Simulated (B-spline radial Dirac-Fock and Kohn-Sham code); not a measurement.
**Core and valence levels of Pa⁵⁷⁺**

System: protactinium as Pa⁵⁷⁺, configuration [Ar] 3d10 4s2 4p4; nuclear rms radius 5.6995 fm (A = 231).

Input of the calculation (task.json; shells as n, l, electrons):

```json
{"items": [{
  "Z": 91,
  "q": 57,
  "cfg": [[1, 0, 2], [2, 0, 2], [2, 1, 6], [3, 0, 2], [3, 1, 6], [3, 2, 10], [4, 0, 2], [4, 1, 4]],
  "A": 231,
  "rrms": 5.6995,
  "do": ["binding"]
}]}
```

Launch: `python xray_run.py task.json out`

Level of theory: Dirac-Fock energy differences between relaxed states, corrected for Breit and QED terms; an atomic code on a B-spline grid. Correlation energy is missing from these numbers. Energies are counted from the vacuum level. Subshells whose hole state is unreliable or did not converge are left out.

All terms are in eV, carry their sign (relaxation lowers the binding energy) and add up to the binding energy; ⟨r⟩ is the mean radius of the orbital in the initial state.

```tsv
subshell	−ε (Koopmans)	relaxation	Gaunt	retardation	QED	binding energy	⟨r⟩ (bohr)
K (1s)	116703.7	-62.80	-513.58	49.68	-246.31	115930.6	0.014
L1 (2s)	24535.4	-23.90	-63.56	5.04	-40.59	24412.4	0.057
L2 (2p1/2)	23748.8	-28.98	-105.24	10.01	-2.99	23621.6	0.047
M1 (3s)	8536.8	-5.01	-14.18	1.25	-9.91	8508.9	0.147
M2 (3p1/2)	8189.1	-5.86	-22.78	1.94	-1.05	8161.3	0.138
M4 (3d3/2)	6778.5	-6.42	-10.73	1.10	0.65	6763.1	0.134
M5 (3d5/2)	6598.9	-5.85	-7.83	1.20	0.20	6586.6	0.139
N1 (4s)	4090.5	-0.60	-4.88	0.53	-3.30	4082.2	0.294
N2,3 (4p)	3738.8	-0.60	-5.78	1.13	-0.46	3733.1	0.313
```

For the deepest level, K (1s), the Breit terms make up -0.400 % of the binding energy, QED -0.212 % and orbital relaxation -0.054 %.

Going to the tabulated ground configuration of the next ion removes an electron from N2,3 (4p), computed at 3733.1 eV. NIST lists 3637 ± 6 eV as the ionisation energy of this species (theoretical), -96.09 eV from the computed value. Where a p, d or f shell is open in either ion the computed value averages over both j values and all terms, while the table refers to the lowest levels; that difference holds spin-orbit splitting (largest in heavy or highly charged ions), term energies where several electrons share open shells, and correlation, and it can reach 10 % or more.
